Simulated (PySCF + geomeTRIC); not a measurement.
These are PySCF + geomeTRIC with BP86-D3(BJ)/def2-SVP values and carry that method's errors. fastk is a local helper that only speeds up exchange builds. No frequencies were computed at this level.

```python
import json, numpy as np
from pyscf import gto, dft
from fastk import lowrank_exchange
atoms = """
Ti     0.281493    -0.326822    -0.412082
O      0.318545    -1.826559     0.461039
C     -0.615323    -2.830134     0.202945
H     -1.642678    -2.439377     0.298401
H     -0.478566    -3.649766     0.924504
H     -0.473871    -3.230862    -0.816231
O     -1.354715     0.240583    -0.548789
C     -1.592372     1.448944    -1.198899
H     -1.052355     2.273778    -0.699595
H     -2.670126     1.671291    -1.176494
H     -1.268151     1.388029    -2.253465
O      1.291998     0.829800     0.382007
C      2.314784     0.585612     1.295540
H      2.345377    -0.481994     1.577544
H      2.156520     1.188925     2.202890
H      3.285660     0.871056     0.859614
O      0.865097    -0.621416    -2.029992
C      2.216130    -0.847420    -2.286493
H      2.615648    -1.635805    -1.621920
H      2.799091     0.078827    -2.140799
H      2.339274    -1.174306    -3.330750
"""
def scf(charge, spin, dm0=None):
    mol = gto.M(atom=atoms, basis='def2-svp', ecp={}, charge=charge, spin=spin, verbose=3, max_memory=10080)
    mf = dft.KS(mol, xc='bp86').density_fit(auxbasis="def2-universal-jkfit")
    mf.disp = 'd3bj'
    mf.grids.level = 3
    mf.conv_tol = 1e-8
    mf.max_cycle = 120
    mf.level_shift = 0.25
    mf.kernel(dm0)
    if not mf.converged:
        mf = mf.newton().run(mf.mo_coeff, mf.mo_occ).undo_soscf()
    return mf
mf = scf(0, 0)
from pyscf.geomopt.geometric_solver import kernel as optimize
path = []
done, mol = optimize(mf, maxsteps=120, assert_convergence=False, callback=lambda env: path.append((env["energy"], bool(env["g_scanner"].converged))))
res = dict(converged=bool(done and path[-1][1]), energy=path[-1][0], path=[e for e, c in path], xyz=mol.atom_coords(unit="Angstrom").tolist(), nao=mol.nao)
json.dump(res, open("result.json", "w"))
```

Output:

```
[...]
converged SCF energy = -1309.89734038913
cycle 7: E = -1309.89734039  dE = -0.000305023  norm(grad) = 0.00789267
Geometry optimization cycle 8
converged SCF energy = -1309.89756289868
cycle 8: E = -1309.8975629  dE = -0.00022251  norm(grad) = 0.00718748
Geometry optimization cycle 9
converged SCF energy = -1309.8977231764
cycle 9: E = -1309.89772318  dE = -0.000160278  norm(grad) = 0.00542047
Geometry optimization cycle 10
converged SCF energy = -1309.89789394091
cycle 10: E = -1309.89789394  dE = -0.000170765  norm(grad) = 0.00388472
Geometry optimization cycle 11
converged SCF energy = -1309.898086055
cycle 11: E = -1309.89808605  dE = -0.000192114  norm(grad) = 0.002541
Geometry optimization cycle 12
converged SCF energy = -1309.89825719277
cycle 12: E = -1309.89825719  dE = -0.000171138  norm(grad) = 0.00232122
Geometry optimization cycle 13
converged SCF energy = -1309.89838499668
cycle 13: E = -1309.898385  dE = -0.000127804  norm(grad) = 0.0032822
Geometry optimization cycle 14
converged SCF energy = -1309.89844892519
cycle 14: E = -1309.89844893  dE = -6.39285e-05  norm(grad) = 0.00331217
Geometry optimization cycle 15
converged SCF energy = -1309.8985813039
cycle 15: E = -1309.8985813  dE = -0.000132379  norm(grad) = 0.00293856
Geometry optimization cycle 16
converged SCF energy = -1309.89866831401
cycle 16: E = -1309.89866831  dE = -8.70101e-05  norm(grad) = 0.00253936
Geometry optimization cycle 17
converged SCF energy = -1309.89871709029
cycle 17: E = -1309.89871709  dE = -4.87763e-05  norm(grad) = 0.00177277
Geometry optimization cycle 18
converged SCF energy = -1309.89874168934
cycle 18: E = -1309.89874169  dE = -2.45991e-05  norm(grad) = 0.00121939
Geometry optimization cycle 19
converged SCF energy = -1309.89876806924
cycle 19: E = -1309.89876807  dE = -2.63799e-05  norm(grad) = 0.00244515
Geometry optimization cycle 20
converged SCF energy = -1309.89878915078
cycle 20: E = -1309.89878915  dE = -2.10815e-05  norm(grad) = 0.00343304
Geometry optimization cycle 21
converged SCF energy = -1309.89883008366
cycle 21: E = -1309.89883008  dE = -4.09329e-05  norm(grad) = 0.00492543
Geometry optimization cycle 22
converged SCF energy = -1309.89888195083
cycle 22: E = -1309.89888195  dE = -5.18672e-05  norm(grad) = 0.0048863
Geometry optimization cycle 23
converged SCF energy = -1309.89896950312
cycle 23: E = -1309.8989695  dE = -8.75523e-05  norm(grad) = 0.00332229
Geometry optimization cycle 24
converged SCF energy = -1309.89903340318
cycle 24: E = -1309.8990334  dE = -6.39001e-05  norm(grad) = 0.00199034
Geometry optimization cycle 25
converged SCF energy = -1309.89905925727
cycle 25: E = -1309.89905926  dE = -2.58541e-05  norm(grad) = 0.00186292
Geometry optimization cycle 26
converged SCF energy = -1309.89909639203
cycle 26: E = -1309.89909639  dE = -3.71348e-05  norm(grad) = 0.00162765
Geometry optimization cycle 27
converged SCF energy = -1309.8991727945
cycle 27: E = -1309.89917279  dE = -7.64025e-05  norm(grad) = 0.00171225
Geometry optimization cycle 28
converged SCF energy = -1309.89923935698
cycle 28: E = -1309.89923936  dE = -6.65625e-05  norm(grad) = 0.00198026
Geometry optimization cycle 29
converged SCF energy = -1309.89927025131
cycle 29: E = -1309.89927025  dE = -3.08943e-05  norm(grad) = 0.00149697
Geometry optimization cycle 30
converged SCF energy = -1309.89926587183
cycle 30: E = -1309.89926587  dE = 4.37948e-06  norm(grad) = 0.00137811
Geometry optimization cycle 31
converged SCF energy = -1309.89926519559
cycle 31: E = -1309.8992652  dE = 6.76236e-07  norm(grad) = 0.00188066
Geometry optimization cycle 32
converged SCF energy = -1309.8992857729
cycle 32: E = -1309.89928577  dE = -2.05773e-05  norm(grad) = 0.0019794
Geometry optimization cycle 33
converged SCF energy = -1309.89930877393
cycle 33: E = -1309.89930877  dE = -2.3001e-05  norm(grad) = 0.00165942
Geometry optimization cycle 34
converged SCF energy = -1309.89932686785
cycle 34: E = -1309.89932687  dE = -1.80939e-05  norm(grad) = 0.00128962
Geometry optimization cycle 35
converged SCF energy = -1309.89933774636
cycle 35: E = -1309.89933775  dE = -1.08785e-05  norm(grad) = 0.000933281
Geometry optimization cycle 36
converged SCF energy = -1309.89934514409
cycle 36: E = -1309.89934514  dE = -7.39774e-06  norm(grad) = 0.000815925
Geometry optimization cycle 37
converged SCF energy = -1309.89934985248
cycle 37: E = -1309.89934985  dE = -4.70839e-06  norm(grad) = 0.00103866
Geometry optimization cycle 38
converged SCF energy = -1309.89935387288
cycle 38: E = -1309.89935387  dE = -4.02039e-06  norm(grad) = 0.00103661
Geometry optimization cycle 39
converged SCF energy = -1309.89935939066
cycle 39: E = -1309.89935939  dE = -5.51779e-06  norm(grad) = 0.000998998
Geometry optimization cycle 40
converged SCF energy = -1309.89936634034
cycle 40: E = -1309.89936634  dE = -6.94967e-06  norm(grad) = 0.00101054
Geometry optimization cycle 41
converged SCF energy = -1309.89937504611
cycle 41: E = -1309.89937505  dE = -8.70578e-06  norm(grad) = 0.000980046
Geometry optimization cycle 42
converged SCF energy = -1309.89938414069
cycle 42: E = -1309.89938414  dE = -9.09458e-06  norm(grad) = 0.000822672
Geometry optimization cycle 43
converged SCF energy = -1309.89939312594
cycle 43: E = -1309.89939313  dE = -8.98524e-06  norm(grad) = 0.000653287
Geometry optimization cycle 44
converged SCF energy = -1309.89940001582
cycle 44: E = -1309.89940002  dE = -6.88988e-06  norm(grad) = 0.000591614
Geometry optimization cycle 45
converged SCF energy = -1309.89940286464
cycle 45: E = -1309.89940286  dE = -2.84882e-06  norm(grad) = 0.000614142
Geometry optimization cycle 46
converged SCF energy = -1309.89940326074
cycle 46: E = -1309.89940326  dE = -3.96093e-07  norm(grad) = 0.000591945
<class 'geometric.internal.Distance'> : 24
<class 'geometric.internal.Angle'> : 56
<class 'geometric.internal.OutOfPlane'> : 17
<class 'geometric.internal.Dihedral'> : 144
<class 'geometric.internal.TranslationX'> : 1
<class 'geometric.internal.TranslationY'> : 1
<class 'geometric.internal.TranslationZ'> : 1
<class 'geometric.internal.RotationA'> : 1
<class 'geometric.internal.RotationB'> : 1
<class 'geometric.internal.RotationC'> : 1
Step    0 : Gradient = 1.930e-02/4.387e-02 (rms/max) Energy = -1309.8702823413
Step    1 : Displace = 1.070e-01/1.352e-01 (rms/max) Trust = 1.000e-01 (=) Grad = 3.301e-03/6.098e-03 (rms/max) E (change) = -1309.8903168367 (-2.003e-02) Quality = 0.962
Step    2 : Displace = 2.056e-02/3.238e-02 (rms/max) Trust = 1.414e-01 (+) Grad = 2.804e-03/6.319e-03 (rms/max) E (change) = -1309.8912309390 (-9.141e-04) Quality = 1.789
Step    3 : Displace = 1.147e-01/1.884e-01 (rms/max) Trust = 2.000e-01 (+) Grad = 4.802e-03/1.040e-02 (rms/max) E (change) = -1309.8943441997 (-3.113e-03) Quality = 1.192
Step    4 : Displace = 4.149e-02/7.010e-02 (rms/max) Trust = 2.828e-01 (+) Grad = 4.593e-03/9.264e-03 (rms/max) E (change) = -1309.8954695446 (-1.125e-03) Quality = 1.635
Step    5 : Displace = 6.649e-02/1.158e-01 (rms/max) Trust = 3.000e-01 (+) Grad = 2.452e-03/5.610e-03 (rms/max) E (change) = -1309.8970353662 (-1.566e-03) Quality = 1.222
Step    6 : Displace = 2.548e-02/4.256e-02 (rms/max) Trust = 3.000e-01 (=) Grad = 1.722e-03/4.466e-03 (rms/max) E (change) = -1309.8973403891 (-3.050e-04) Quality = 1.414
Step    7 : Displace = 2.717e-02/4.678e-02 (rms/max) Trust = 3.000e-01 (=) Grad = 1.568e-03/4.352e-03 (rms/max) E (change) = -1309.8975628987 (-2.225e-04) Quality = -0.005
Step    8 : Displace = 1.374e-02/2.392e-02 (rms/max) Trust = 1.359e-02 (-) Grad = 1.183e-03/3.618e-03 (rms/max) E (change) = -1309.8977231764 (-1.603e-04) Quality = 1.141
Step    9 : Displace = 1.927e-02/3.281e-02 (rms/max) Trust = 1.921e-02 (+) Grad = 8.477e-04/2.714e-03 (rms/max) E (change) = -1309.8978939409 (-1.708e-04) Quality = 1.020
Step   10 : Displace = 2.963e-02/5.136e-02 (rms/max) Trust = 2.717e-02 (+) Grad = 5.545e-04/1.397e-03 (rms/max) E (change) = -1309.8980860550 (-1.921e-04) Quality = 1.028
Step   11 : Displace = 4.041e-02/7.238e-02 (rms/max) Trust = 3.843e-02 (+) Grad = 5.065e-04/1.311e-03 (rms/max) E (change) = -1309.8982571928 (-1.711e-04) Quality = 1.068
Step   12 : Displace = 5.609e-02/1.027e-01 (rms/max) Trust = 5.435e-02 (+) Grad = 7.162e-04/1.634e-03 (rms/max) E (change) = -1309.8983849967 (-1.278e-04) Quality = 1.313
Step   13 : Displace = 3.026e-02/6.579e-02 (rms/max) Trust = 7.686e-02 (+) Grad = 7.228e-04/1.732e-03 (rms/max) E (change) = -1309.8984489252 (-6.393e-05) Quality = 1.761
Step   14 : Displace = 7.118e-02/1.709e-01 (rms/max) Trust = 1.087e-01 (+) Grad = 6.412e-04/1.336e-03 (rms/max) E (change) = -1309.8985813039 (-1.324e-04) Quality = 1.497
Step   15 : Displace = 6.316e-02/1.556e-01 (rms/max) Trust = 1.537e-01 (+) Grad = 5.541e-04/1.451e-03 (rms/max) E (change) = -1309.8986683140 (-8.701e-05) Quality = 1.420
Step   16 : Displace = 5.835e-02/1.374e-01 (rms/max) Trust = 2.174e-01 (+) Grad = 3.868e-04/1.032e-03 (rms/max) E (change) = -1309.8987170903 (-4.878e-05) Quality = 0.927
Step   17 : Displace = 1.621e-02/2.592e-02 (rms/max) Trust = 3.000e-01 (+) Grad = 2.661e-04/5.624e-04 (rms/max) E (change) = -1309.8987416893 (-2.460e-05) Quality = 1.055
Step   18 : Displace = 2.563e-02/5.711e-02 (rms/max) Trust = 3.000e-01 (=) Grad = 5.336e-04/1.057e-03 (rms/max) E (change) = -1309.8987680692 (-2.638e-05) Quality = 0.871
Step   19 : Displace = 2.392e-02/5.090e-02 (rms/max) Trust = 3.000e-01 (=) Grad = 7.492e-04/1.603e-03 (rms/max) E (change) = -1309.8987891508 (-2.108e-05) Quality = 0.828
Step   20 : Displace = 6.500e-02/1.300e-01 (rms/max) Trust = 3.000e-01 (=) Grad = 1.075e-03/2.313e-03 (rms/max) E (change) = -1309.8988300837 (-4.093e-05) Quality = 0.542
Step   21 : Displace = 5.832e-02/1.181e-01 (rms/max) Trust = 3.000e-01 (=) Grad = 1.066e-03/2.229e-03 (rms/max) E (change) = -1309.8988819508 (-5.187e-05) Quality = 0.747
Step   22 : Displace = 6.672e-02/1.315e-01 (rms/max) Trust = 3.000e-01 (=) Grad = 7.250e-04/1.748e-03 (rms/max) E (change) = -1309.8989695031 (-8.755e-05) Quality = 0.901
Step   23 : Displace = 6.174e-02/1.150e-01 (rms/max) Trust = 3.000e-01 (=) Grad = 4.343e-04/1.222e-03 (rms/max) E (change) = -1309.8990334032 (-6.390e-05) Quality = 0.722
Step   24 : Displace = 4.994e-02/8.431e-02 (rms/max) Trust = 3.000e-01 (=) Grad = 4.065e-04/8.721e-04 (rms/max) E (change) = -1309.8990592573 (-2.585e-05) Quality = 0.438
Step   25 : Displace = 3.458e-02/6.868e-02 (rms/max) Trust = 3.000e-01 (=) Grad = 3.552e-04/7.701e-04 (rms/max) E (change) = -1309.8990963920 (-3.713e-05) Quality = 0.782
Step   26 : Displace = 5.775e-02/1.023e-01 (rms/max) Trust = 3.000e-01 (=) Grad = 3.736e-04/8.240e-04 (rms/max) E (change) = -1309.8991727945 (-7.640e-05) Quality = 0.934
Step   27 : Displace = 6.359e-02/1.156e-01 (rms/max) Trust = 3.000e-01 (=) Grad = 4.321e-04/9.836e-04 (rms/max) E (change) = -1309.8992393570 (-6.656e-05) Quality = 0.986
Step   28 : Displace = 5.152e-02/9.158e-02 (rms/max) Trust = 3.000e-01 (=) Grad = 3.267e-04/8.685e-04 (rms/max) E (change) = -1309.8992702513 (-3.089e-05) Quality = 0.750
Step   29 : Displace = 4.494e-02/8.131e-02 (rms/max) Trust = 3.000e-01 (=) Grad = 3.007e-04/7.123e-04 (rms/max) E (change) = -1309.8992658718 (+4.379e-06) Quality = -0.178
Step   30 : Displace = 2.387e-02/4.425e-02 (rms/max) Trust = 2.247e-02 (-) Grad = 4.104e-04/9.966e-04 (rms/max) E (change) = -1309.8992651956 (+6.762e-07) Quality = -0.037
Step   31 : Displace = 1.110e-02/2.524e-02 (rms/max) Trust = 1.124e-02 (-) Grad = 4.319e-04/9.487e-04 (rms/max) E (change) = -1309.8992857729 (-2.058e-05) Quality = 1.098
Step   32 : Displace = 1.618e-02/3.372e-02 (rms/max) Trust = 1.589e-02 (+) Grad = 3.621e-04/8.767e-04 (rms/max) E (change) = -1309.8993087739 (-2.300e-05) Quality = 0.778
Step   33 : Displace = 2.256e-02/3.799e-02 (rms/max) Trust = 2.247e-02 (+) Grad = 2.814e-04/6.550e-04 (rms/max) E (change) = -1309.8993268678 (-1.809e-05) Quality = 0.465
Step   34 : Displace = 2.429e-02/4.856e-02 (rms/max) Trust = 2.247e-02 (=) Grad = 2.037e-04/4.659e-04 (rms/max) E (change) = -1309.8993377464 (-1.088e-05) Quality = 0.284
Step   35 : Displace = 2.341e-02/4.859e-02 (rms/max) Trust = 2.247e-02 (=) Grad = 1.780e-04/3.357e-04 (rms/max) E (change) = -1309.8993451441 (-7.398e-06) Quality = 0.202
Step   36 : Displace = 1.143e-02/2.138e-02 (rms/max) Trust = 1.124e-02 (-) Grad = 2.267e-04/5.315e-04 (rms/max) E (change) = -1309.8993498525 (-4.708e-06) Quality = 0.229
Step   37 : Displace = 5.667e-03/8.395e-03 (rms/max) Trust = 5.618e-03 (-) Grad = 2.262e-04/4.797e-04 (rms/max) E (change) = -1309.8993538729 (-4.020e-06) Quality = 0.354
Step   38 : Displace = 5.993e-03/9.366e-03 (rms/max) Trust = 5.618e-03 (=) Grad = 2.180e-04/5.076e-04 (rms/max) E (change) = -1309.8993593907 (-5.518e-06) Quality = 0.377
Step   39 : Displace = 5.709e-03/9.198e-03 (rms/max) Trust = 5.618e-03 (=) Grad = 2.205e-04/5.425e-04 (rms/max) E (change) = -1309.8993663403 (-6.950e-06) Quality = 0.373
Step   40 : Displace = 5.793e-03/8.529e-03 (rms/max) Trust = 5.618e-03 (=) Grad = 2.139e-04/5.368e-04 (rms/max) E (change) = -1309.8993750461 (-8.706e-06) Quality = 0.351
Step   41 : Displace = 5.458e-03/8.715e-03 (rms/max) Trust = 5.618e-03 (=) Grad = 1.795e-04/4.773e-04 (rms/max) E (change) = -1309.8993841407 (-9.095e-06) Quality = 0.312
Step   42 : Displace = 6.025e-03/9.841e-03 (rms/max) Trust = 5.618e-03 (=) Grad = 1.426e-04/3.985e-04 (rms/max) E (change) = -1309.8993931259 (-8.985e-06) Quality = 0.255
Step   43 : Displace = 5.555e-03/9.715e-03 (rms/max) Trust = 5.618e-03 (=) Grad = 1.291e-04/3.536e-04 (rms/max) E (change) = -1309.8994000158 (-6.890e-06) Quality = 0.209
Step   44 : Displace = 3.003e-03/5.466e-03 (rms/max) Trust = 2.778e-03 (-) Grad = 1.340e-04/3.535e-04 (rms/max) E (change) = -1309.8994028646 (-2.849e-06) Quality = 0.174
Step   45 : Displace = 9.890e-04/1.615e-03 (rms/max) Trust = 1.389e-03 (-) Grad = 1.292e-04/3.529e-04 (rms/max) E (change) = -1309.8994032607 (-3.961e-07) Quality = 0.200
Converged! =D
```

Cost: roughly 60 core-minutes.
